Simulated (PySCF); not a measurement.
CH7AlO3Si, SMILES C[SiH2][O][Al]([OH])[OH].

The structure is a stationary point at B3LYP-D3(BJ)/def2-SVP. The structure was generated by enumeration; whether it is a known compound was not checked. One conformer was computed; it need not be the lowest.

Vertical ionisation energy (IE) and electron affinity (EA) in eV. Rows of orbital energies are one-electron estimates. Where ΔSCF, EOM or ADC give a negative EA the extra electron is unbound and the value depends on the basis.

```tsv
level	IE	EA
−ε(HOMO), −ε(LUMO), PBE0/def2-TZVP (PySCF)	…	…
−ε(HOMO), −ε(LUMO), PBE/def2-TZVP (PySCF)	7.02	1.42
```

Some entries are withheld; supply them. (Estimate from the structure and the level; the computed values follow.)


- −ε(HOMO), −ε(LUMO), PBE0/def2-TZVP (PySCF), IE: 8.43
- −ε(HOMO), −ε(LUMO), PBE0/def2-TZVP (PySCF), EA: 0.55
